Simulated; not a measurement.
All-electron atom: Mg II in [Ne] 3s1. Method: Dirac Kohn-Sham, PBE, spin-unpolarised, spherical densities, finite nucleus; Fermi nuclear charge, rms radius 3.057 fm; computed with a radial shooting solver on a logarithmic mesh with Libxc functionals.

Spin-orbit splittings of the eigenvalues, e(l+1/2) - e(l-1/2), with zeta = 2 splitting/(2l+1) and mean radii in bohr:

| shell | occ. | splitting (eV) | zeta (eV) | <r> j=l-1/2 | <r> j=l+1/2 |
|---|---|---|---|---|---|
| 2p | 6 | 0.2892 | 0.1928 | 0.6861 | 0.6884 |
| 3p | 0 | 0.01315 | 0.008767 | 3.500 | 3.505 |

The run behind this took 0.06 s (wall time) on one thread (processor not recorded).
